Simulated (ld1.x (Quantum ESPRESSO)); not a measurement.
# phosphorus (P): excitation energies, all-electron against PAW

- Element: phosphorus (P)
- Generator: ld1.x (Quantum ESPRESSO) 7.5
- Type: PAW
- Functional: PBE
- Relativity: non-relativistic
- Frozen core: [He]
- Valence charge: 13
- Reference configuration: 2s2 2p6 3s2 3p3
- Partial waves: 2s (bound): rcut 0.70, rcutus 0.75 bohr; 3s (bound): rcut 0.70, rcutus 0.75 bohr; 2p (bound): rcut 0.90, rcutus 1.00 bohr; 3p (bound): rcut 0.90, rcutus 1.00 bohr; 3d channel at -0.05 Ry: rcut 0.65, rcutus 0.80 bohr
- Local potential: all-electron potential smoothed inside 0.55 bohr (lloc = -1)
- Core correction: Bessel-smoothed model core inside 0.55 bohr
- Augmentation charge: BESSEL, radius 0.50 bohr

Energies are relative to the spin-unpolarised reference configuration 2s2 2p6 3s2 3p3; without spin polarisation the order of configurations can differ from experiment. Not all tests gave a result: test run stopped at test 6 of 7 (negative rho).

Its overlap operator is not positive definite in a basis up to 400 Ry (lowest eigenvalue p -0.48), so the file is unfit for use: the generalised eigenproblem breaks down once the basis is large enough, and its test numbers describe a broken file.

```tsv
valence configuration	charge	ΔE all-electron (eV)	error AE − PS (meV)
2s2 2p6 3s2 3p2	+1	9.742	+1.1
2s2 2p6 3s2 3p1	+2	28.901	+7.9
2s2 2p6 3s2 3p0	+3	58.651	+32
2s2 2p6 3s1 3p0	+4	110.532	+39
2s2 2p6 3s0 3p5	0	17.023	+94
```

Levels in the configuration 2s2 2p6 3s1 3p0:

| level | all-electron (eV) | pseudo (eV) |
| --- | --- | --- |
| 2s | -229.118 | -229.042 |
| 2p | -180.766 | -180.741 |
| 3s | -58.321 | -58.312 |

The ghost test of this file was not conclusive.

Cost: the calculation behind this took 1.6 s of wall time on one thread (processor not recorded).
